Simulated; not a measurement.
Results of a calculation; reference values are marked as such.
Problem. The mean radii <r> (bohr) of the occupied orbitals of an atom or ion are listed with their occupations. Code: a radial shooting solver on a logarithmic mesh with Libxc functionals. Model: scalar-relativistic Kohn-Sham, r2SCAN, spin-unpolarised, spherical densities, finite nucleus; meta-GGA in the generalised Kohn-Sham scheme; Fermi nuclear charge, rms radius of each element as measured or else 0.836 A^(1/3) + 0.57 fm.

| orbital | occ. | <r> |
|---|---|---|
| 1s | 2 | 0.01124 |
| 2s | 2 | 0.04711 |
| 2p | 6 | 0.04576 |
| 3s | 2 | 0.1221 |
| 3p | 6 | 0.1294 |
| 3d | 10 | 0.1187 |
| 4s | 2 | 0.2614 |
| 4p | 6 | 0.2872 |
| 4d | 10 | 0.2967 |
| 4f | 14 | 0.2851 |
| 5s | 2 | 0.5269 |
| 5p | 6 | 0.6001 |
| 5d | 10 | 0.6866 |
| 6s | 2 | 1.134 |
| 6p | 6 | 1.434 |
| 5f | 13 | 0.9177 |
| 7s | 2 | 3.183 |
| 6d | 3 | 2.546 |

Name the element and its charge.

Solution. Z = 104, rutherfordium, charge 0: Rf in [Rn] 5f13 6d3 7s2. The 1s radius gives Z: for a bare nucleus <r> = (2 gamma + 1)/(2Z) with gamma = sqrt(1 - (Z/c)^2), 0.01107 bohr for Z = 104, and screening makes it slightly larger (0.01124 here). The occupations add up to 104, and the charge is Z minus that.

The run behind this took 0.22 s of wall time on one thread of Arm Neoverse N1. The host was shared with other jobs, which can slow a run.
